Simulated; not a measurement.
Results of a calculation; reference values are marked as such.
Exchange energies: the exact (Fock) value of the Kohn-Sham orbitals and density-functional approximations, in hartree. Species: Cr [Ar] 3d5 4s1; Mg11+ 1s1; Fr4+ [Hg] 6p3; Ra [Rn] 7s2; Sr+ [Kr] 5s1. Level of theory: non-relativistic Kohn-Sham, exchange-only B88, spin-polarised, spherical densities, point nucleus (a radial shooting solver on a logarithmic mesh with Libxc functionals). Every spin shell is full or empty, so the densities are truly spherical. Functionals are evaluated on that one density, not self-consistently.

| functional | Cr | Mg11+ | Fr4+ | Ra | Sr+ |
|---|---|---|---|---|---|
| exact | -47.5849 | -3.74527 | -393.245 | -401.264 | -101.753 |
| LDA | -44.535 | -3.2129 | -378.66 | -386.47 | -96.226 |
| PBE | -47.514 | -3.6679 | -391.76 | -399.76 | -101.32 |
| PBEsol | -46.306 | -3.5088 | -386.25 | -394.16 | -99.219 |
| RPBE | -47.698 | -3.7309 | -392.21 | -400.19 | -101.57 |
| PW86 | -47.885 | -3.7330 | -391.45 | -399.43 | -101.75 |
| OPTX | -47.919 | -3.7233 | -400.92 | -409.10 | -102.69 |
| WC | -47.143 | -3.5948 | -390.73 | -398.72 | -100.78 |
| AM05 | -44.861 | -3.3331 | -379.39 | -387.18 | -96.656 |
| SOGGA | -46.293 | -3.5004 | -386.23 | -394.14 | -99.203 |
| B86b | -47.780 | -3.7034 | -393.07 | -401.09 | -101.80 |
| APBE | -47.989 | -3.7254 | -394.00 | -402.03 | -102.16 |
| SCAN | -47.836 | -3.7459 | -393.30 | -401.28 | -102.00 |
| MS2 | -47.641 | -3.7460 | -390.48 | -398.43 | -101.29 |
| Tao-Mo | -47.537 | -3.7461 | -389.84 | -397.78 | -101.04 |
| MVS | -47.643 | -3.7459 | -393.40 | -401.36 | -101.79 |

Run times: 5 timed runs behind this took 0.04 to 0.28 s of wall time each (median 0.18 s), on one thread (processor not recorded).
